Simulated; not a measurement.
Md49+, configuration [Kr] 4d10 4f6. All-electron calculation, scalar-relativistic Kohn-Sham, BLYP, spin-polarised, spherical densities, finite nucleus; open shells are filled with parallel spins first (spin-orbit coupling, left out, can overturn this in heavy ions); Fermi nuclear charge, rms radius 5.89 fm (estimated from 0.836 A^(1/3) + 0.57 fm). Program: a radial shooting solver on a logarithmic mesh with Libxc functionals.

Unscreened Slater integrals over Kohn-Sham orbitals (eV). They are taken over the spin-up orbitals.

| integral | value |
|---|---|
| F0(4f,4f) | 92.235 |
| F2(4f,4f) | 49.472 |
| F4(4f,4f) | 32.449 |
| F6(4f,4f) | 23.797 |
| F0(4f,4d) | 87.483 |
| F2(4f,4d) | 43.520 |
| F4(4f,4d) | 28.238 |
| G1(4f,4d) | 43.972 |
| G3(4f,4d) | 30.567 |
| G5(4f,4d) | 22.529 |
| F0(4f,4p) | 87.853 |
| F2(4f,4p) | 44.300 |
| G2(4f,4p) | 34.868 |
| G4(4f,4p) | 25.684 |
| F0(4f,4s) | 91.512 |
| G3(4f,4s) | 32.894 |
| F0(4d,4d) | 84.916 |
| F2(4d,4d) | 43.205 |
| F4(4d,4d) | 29.394 |
| F0(4d,4p) | 85.146 |
| F2(4d,4p) | 43.531 |
| G1(4d,4p) | 54.350 |
| G3(4d,4p) | 34.729 |
| F0(4d,4s) | 88.145 |
| G2(4d,4s) | 43.728 |
| F0(4p,4p) | 85.615 |
| F2(4p,4p) | 44.456 |
| F0(4p,4s) | 88.586 |
| G1(4p,4s) | 58.636 |
| F0(4s,4s) | 92.061 |

Derived for the open shells (J is the average intra-shell exchange parameter used in DFT+U). 4f: F4/F2 = 0.656, F6/F2 = 0.481, J = (286 F2 + 195 F4 + 250 F6)/6435 = 4.107 eV.

The run behind this took 0.22 s of wall time on one thread (processor not recorded).
